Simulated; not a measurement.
The numbers below are computed, except where a source is named.
Problem. Code: a radial shooting solver on a logarithmic mesh with Libxc functionals. Model: scalar-relativistic Kohn-Sham, r2SCAN, spin-polarised, spherical densities, finite nucleus; open shells are filled with parallel spins first (spin-orbit coupling, left out, can overturn this in heavy ions); meta-GGA in the generalised Kohn-Sham scheme; Fermi nuclear charge, rms radius of each element as measured or else 0.836 A^(1/3) + 0.57 fm. Each species is in its NIST ground configuration. Rank Pu2+, Es2+, U2+, Am2+, Cm2+, Ac2+, Th2+, Lr2+, Md2+, Fm2+, Pa2+, No2+, Bk2+, Cf2+, Np2+ by mean radius of the outermost orbital (bohr), largest first.

Solution. Ac2+ 3.72, Lr2+ 3.00, Th2+ 2.83, Pa2+ 2.76, U2+ 1.85, Np2+ 1.82, Pu2+ 1.79, Am2+ 1.76, Cm2+ 1.72, Bk2+ 1.69, Cf2+ 1.66, Es2+ 1.63, Fm2+ 1.60, Md2+ 1.57, No2+ 1.55.

Timing: 30 timed runs behind this took 0.27 to 0.36 s of wall time each (median 0.33 s), on one thread (processor not recorded).
